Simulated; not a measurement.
Two members of one family (Series GeH2MeX), computed with an electronic-structure code in the gas phase. The two geometries come from different levels. Binding counts from free atoms in the multiplicity of their measured ground term, without zero-point energy. A dash marks a value that wasn't run or was left out as unsound. The structures are stationary points that may keep the symmetry of their start.

First: GeH2MePh (singlet, charge 0, PBE0-D4/def2-SVP geometry).

```xyz
18

Ge   -1.4305   -1.3433    0.4216
H    -1.6635   -1.5650    1.9317
H    -2.7852   -1.0770   -0.2689
C    -0.5917   -2.9253   -0.3609
H    -1.2302   -3.8116   -0.2314
H     0.3789   -3.1158    0.1201
H    -0.4205   -2.7685   -1.4362
C    -0.2858    0.2167    0.1921
C    -0.3218    0.9656   -0.9929
C     0.5214    2.0613   -1.1729
C     1.4137    2.4280   -0.1671
C     1.4582    1.6971    1.0199
C     0.6133    0.6011    1.1965
H    -1.0205    0.6925   -1.7902
H     0.4803    2.6331   -2.1040
H     2.0739    3.2876   -0.3054
H     2.1541    1.9834    1.8136
H     0.6560    0.0402    2.1346
```

```
               level  HOMO (eV)  LUMO (eV)  gap (eV)  vertical triplet (eV)  binding per atom (eV)
     PBE-D4/def2-SVP      -6.19      -1.26      4.93                      –                   4.62
    PBE-D4/def2-TZVP      -6.26      -1.39      4.86                   4.24                   4.57
 r2SCAN-D4/def2-TZVP      -6.43      -1.22      5.21                   4.06                   4.48
    PBE0-D4/def2-SVP      -7.21      -0.40      6.82                      –                   4.56
r2SCAN0-D4/def2-TZVP      -7.36      -0.42      6.93                      –                   4.42
```

Second: GeH2Me(NMeEt) (singlet, charge 0, B3LYP-D4/def2-SVP geometry).

Cartesian coordinates in Å:
```
Ge 0.904 1.116 0.429
H 2.055 0.999 -0.614
H 0.218 2.490 0.254
C 1.647 0.891 2.229
H 2.227 -0.041 2.303
H 0.835 0.864 2.971
H 2.317 1.731 2.464
N -0.441 -0.136 0.185
C -0.175 -1.526 0.491
C -1.437 0.090 -0.850
C -1.015 -0.277 -2.279
H -1.121 -2.056 0.715
H 0.328 -2.094 -0.320
H 0.460 -1.611 1.387
H -2.348 -0.483 -0.586
H -1.733 1.154 -0.825
H -1.834 -0.084 -2.992
H -0.142 0.316 -2.599
H -0.745 -1.341 -2.363
```

Estimate the same table for the second.


```json
{"level": "PBE-D4/def2-SVP", "HOMO (eV)": "-4.52", "LUMO (eV)": "0.60", "gap (eV)": "5.13", "vertical triplet (eV)": "–", "binding per atom (eV)": "3.84"}
{"level": "PBE-D4/def2-TZVP", "HOMO (eV)": "-4.67", "LUMO (eV)": "0.25", "gap (eV)": "4.92", "vertical triplet (eV)": "5.13", "binding per atom (eV)": "3.81"}
{"level": "r2SCAN-D4/def2-TZVP", "HOMO (eV)": "-4.90", "LUMO (eV)": "0.68", "gap (eV)": "5.58", "vertical triplet (eV)": "5.26", "binding per atom (eV)": "3.76"}
{"level": "PBE0-D4/def2-SVP", "HOMO (eV)": "-5.87", "LUMO (eV)": "1.45", "gap (eV)": "7.32", "vertical triplet (eV)": "–", "binding per atom (eV)": "3.80"}
{"level": "r2SCAN0-D4/def2-TZVP", "HOMO (eV)": "-6.14", "LUMO (eV)": "1.35", "gap (eV)": "7.48", "vertical triplet (eV)": "–", "binding per atom (eV)": "3.72"}
```

Time and hardware: 20 timed runs behind this (inputs of 18 to 19 atoms) needed 2.1 to 21 s of wall time each (median 9.5 s), on 2 to 4 threads of AMD EPYC 7R13 or Arm Neoverse V2, plus one NVIDIA H100 GPU for 8 of the runs. Among them: PBE-D4/def2-SVP single point (2 runs, 18 to 19 atoms), 2.1 to 3.8 s each on 2 to 4 threads; PBE0-D4/def2-SVP single point (2 runs, 18 to 19 atoms), 3.2 to 7 s each on 2 to 4 threads; PBE-D4/def2-TZVP single point (6 runs, 18 to 19 atoms), 3.6 to 13 s each on 2 to 4 threads, plus one NVIDIA H100 GPU for 3 of the runs; r2SCAN0-D4/def2-TZVP single point (2 runs, 18 to 19 atoms), 9.5 to 10 s each on 2 to 4 threads, plus one NVIDIA H100 GPU for one of the runs; PBE0-D4/def2-SVP relaxation (18 atoms), 16 s on one NVIDIA H100 GPU, with 2 threads; B3LYP-D4/def2-SVP relaxation (19 atoms), 18 s on 4 threads. The times give a sense of scale, and aren't a controlled comparison. The hosts and some GPUs were shared with other jobs. The program was a development build.
